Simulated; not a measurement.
The lawrencium ion Lr2+, 101 electrons, occupied as [Rn] 5f14 7s1. Method: scalar-relativistic Kohn-Sham, exchange-only r2SCAN, spin-polarised, spherical densities, finite nucleus; open shells are filled with parallel spins first (spin-orbit coupling, left out, can overturn this in heavy ions); meta-GGA in the generalised Kohn-Sham scheme; Fermi nuclear charge, rms radius 5.95 fm (estimated from 0.836 A^(1/3) + 0.57 fm); computed with a radial shooting solver on a logarithmic mesh with Libxc functionals. Some entries of the table are withheld. Estimate them.

| orbital | occ. | eigenvalue (eV) | <r^2> (bohr^2) | r(max) (bohr) |
|---|---|---|---|---|
| 1s up | 1 | -153925.3 | 0.0001869 | 0.006490 |
| 1s down | 1 | -153925.2 | 0.0001869 | 0.006490 |
| 2s up | 1 | -30172.19 | 0.002747 | 0.04014 |
| 2s down | 1 | -30172.18 | 0.002747 | 0.04014 |
| 2p up | 3 | -23897.82 | 0.002641 | 0.03566 |
| 2p down | 3 | -23897.81 | 0.002641 | 0.03566 |
| 3s down | 1 | -7911.599 | 0.01766 | 0.1147 |
| 3s up | 1 | -7911.598 | 0.01766 | 0.1147 |
| 3p down | 3 | -6208.266 | 0.01999 | 0.1205 |
| 3p up | 3 | -6208.265 | 0.01999 | 0.1205 |
| 3d up | 5 | -4980.319 | 0.01687 | 0.09926 |
| 3d down | 5 | -4980.317 | 0.01687 | 0.09926 |
| 4s up | 1 | -2163.328 | 0.07965 | 0.2543 |
| 4s down | 1 | -2163.315 | 0.07965 | 0.2543 |
| 4p up | 3 | -1608.299 | 0.09632 | 0.2774 |
| 4p down | 3 | -1608.284 | 0.09632 | 0.2774 |
| 4d up | 5 | -1137.677 | 0.1041 | 0.2799 |
| 4d down | 5 | -1137.662 | 0.1041 | 0.2799 |
| 4f up | 7 | -671.7465 | 0.09729 | 0.2389 |
| 4f down | 7 | -671.7355 | 0.09728 | 0.2389 |
| 5s up | 1 | -518.8484 | 0.3230 | 0.5158 |
| 5s down | 1 | -518.8450 | 0.3230 | 0.5158 |
| 5p up | 3 | -340.7201 | 0.4199 | 0.5796 |
| 5p down | 3 | -340.7193 | 0.4198 | 0.5796 |
| 5d up | 5 | -176.7914 | 0.5607 | 0.6430 |
| 5d down | 5 | -176.7774 | 0.5607 | 0.6430 |
| 6s up | 1 | -87.5043 | 1.551 | 1.076 |
| 6s down | 1 | -87.5022 | 1.550 | 1.076 |
| 6p up | 3 | (1) | 2.539 | 1.315 |
| 6p down | 3 | (2) | 2.485 | 1.314 |
| 5f up | 7 | -27.1778 | (3) | 0.7609 |
| 5f down | 7 | -27.1048 | (4) | 0.7606 |
| 7s up | 1 | -18.0615 | 10.41 | 2.746 |
| 7s down | 0 | -15.5392 | 10.40 | 2.692 |

Answer. 
(1) 6p up eigenvalue (eV): -45.9658
(2) 6p down eigenvalue (eV): -45.8316
(3) 5f up <r^2> (bohr^2): 1.185
(4) 5f down <r^2> (bohr^2): 1.169

Run time: the calculation behind this needed 0.3 s on one thread (processor not recorded).
